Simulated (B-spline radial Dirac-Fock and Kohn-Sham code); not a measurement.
Method: relaxed Dirac-Fock hole states (ΔSCF) with Breit and QED corrections and a finite nucleus. Computed with a radial B-spline solver. Free neutral atoms.

Question: Order these X-ray lines by photon energy, lowest first.
A. Cd Kα1
B. Pm Kα2
C. U Lβ1
D. Nb Kβ2''
E. Lr Lβ3
F. U Lβ4

Answer: F (16575.1 eV), C (17218.6 eV), D (18949.2 eV), A (23172.0 eV), E (24221.8 eV), B (38169.3 eV).
